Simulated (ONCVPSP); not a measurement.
How hard is this radium ONCV potential?

```json
{
 "Element": "radium (Ra)",
 "Generator": "ONCVPSP 4.0.1",
 "Type": "optimised norm-conserving Vanderbilt (ONCV)",
 "Functional": "PBE",
 "Relativity": "fully relativistic",
 "Frozen core": "[Rn]",
 "Valence charge": "2",
 "Reference configuration": "7s2",
 "Partial waves": "7s: rc 4.00 bohr, ncon 3, nbas 7, qcut 1.5 1/bohr, 2 projectors, debl 3.8 Ha; p scattering state at 0.03 Ha: rc 4.20 bohr, ncon 4, nbas 7, qcut 2 1/bohr, 1 projector; d scattering state at 0.33 Ha: rc 4.35 bohr, ncon 3, nbas 7, qcut 1.9 1/bohr, 2 projectors, debl 3.5 Ha",
 "Local potential": "polynomial inside 2.70 bohr (lpopt 5, dvloc0 0 Ha)",
 "Core correction": "none"
}
```

Open shells are filled in proportion to 2j + 1.

In the p channel the program set the typed energies aside and used 0.050 Ha (j = l + 1/2; the other j can differ). In the d channel the program set the typed energies aside and used -0.045, 3.455 Ha (j = l + 1/2; the other j can differ).

Problem. For each optimised wave give the share of its norm inside rc, the residual kinetic energy above qcut (Ha) and the cutoffs (Ha) for errors of 10, 1, 0.1 and 0.01 mHa per electron.

Solution.

```csv
wave,norm inside rc,residual KE,10 mHa,1 mHa,0.1 mHa,0.01 mHa
7s,0.350,8.2e-04,0.6,1.1,5.8,10.3
s projector 2,0.155,7.1e-01,10.8,20.3,46.8,103.0
p projector 1 j=3/2,0.289,2.0e-03,0.6,3.6,8.1,10.7
p projector 1 j=1/2,0.369,8.2e-05,0.5,1.2,1.9,8.0
d projector 1 j=5/2,0.565,3.6e-03,1.5,3.8,10.2,21.2
d projector 2 j=5/2,0.218,9.8e-01,17.4,37.0,84.8,not reached
d projector 1 j=3/2,0.621,5.0e-03,1.6,4.8,11.7,23.2
d projector 2 j=3/2,0.220,9.6e-01,17.6,37.5,85.9,not reached
```

The occupied waves need 1.1 Ha and 5.8 Ha for 1 and 0.1 mHa. The cutoffs count occupied waves only; projector 2 of the d channel, the hardest unoccupied one, needs 38 Ha at the loose tolerance. Note: ghosts flagged at negative energy: p3/2 at -9.3 eV, d5/2 at -114.5 eV, p1/2 at -7.0 eV, d3/2 at -42.7 eV, s at -1.06 eV; GHOST(+) flagged for d5/2 at 81.3 eV, d5/2 at 92.0 eV, d3/2 at 99.3 eV, s at 109.9 eV, d5/2 at 156.2 eV and 2 more. A true bound ghost makes a file unfit for plane-wave use. 4 of 4 tests not solved or not reliable.

Timing: the ONCVPSP run behind this took 12 s of wall time on one thread (processor not recorded).
